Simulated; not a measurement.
Reaction (formal exchange of groups at the Si–C bond): `FC[SiH](F)[AlH2]` + `[AlH2][Cl]` → `F[SiH]([AlH2])[AlH][Cl]` + `CF`

Calculated with an electronic-structure code (gas phase, PBE0-D4/def2-TZVP geometries, no zero-point term in ΔE). CBS: MP2 limit from def2 TZ/QZ plus the TZ coupled-cluster correction, frozen cores. This one scheme is used for every species. DFT in def2-TZVPP. B3LYP here is the variant with VWN-RPA as its local correlation; programs differ in this. One conformer a species, not always the lowest. Close contacts that the SMILES don't draw, and that count in the energies: Cl···Al 2.51 Å in `F[SiH]([AlH2])[AlH][Cl]`.

Problem. Is it downhill or uphill in electronic energy at CCSD(T)/CBS, and by how much? (Estimate.)

Solution. The program gave: Downhill: ΔE = -10.9 kcal/mol.

Problem. What do these levels give: LDA (SPW92), BLYP-D4, r2SCAN-D4, B3LYP-D4, ωB97X-V, PBE-QIDH, r2SCAN0, HF/def2-SVP, CCSD/def2-SVP, CCSD/def2-TZVPP, HF/def2-QZVPP, MP2/def2-QZVPP? (An estimate is asked.)

Solution. The calculation gave: LDA (SPW92) -16.9, BLYP-D4 -10.4, r2SCAN-D4 -12.6, B3LYP-D4 -10.2, ωB97X-V -9.7, PBE-QIDH -12.3, r2SCAN0 -12.1, HF/def2-SVP -4.9, CCSD/def2-SVP -9.8, CCSD/def2-TZVPP -9.3, HF/def2-QZVPP -3.1, MP2/def2-QZVPP -10.3 kcal/mol.

Largest T1 diagnostic among the species: 0.013.

In def2-TZVPP, CCSD(T) changes the Hartree–Fock value by −7.4 kcal/mol (the triples alone add −1.4 kcal/mol) and MP2 changes it by −7.0 kcal/mol. From BLYP to BHLYP (50 % exact exchange), in def2-TZVPP and without D4, ΔE moves by +1.0 kcal/mol.

Wall times of runs on species here (4 to 10 atoms): BLYP-D4/def2-TZVPP single point (4 runs), 0.4 to 3 s each on 2 to 4 threads; B3LYP-D4/def2-TZVPP single point (4 runs), 0.65 to 7 s each on 2 to 4 threads; MP2/def2-QZVPP single point (2 runs), 18 to 24 s each on 4 threads; CCSD(T)/def2-TZVPP single point (4 runs), 0.85 s to 2.2 min each on 2 to 4 threads. They ran on Arm Neoverse V1 or Arm Neoverse V2 (where recorded). Some hosts were shared, and the program was a development build.
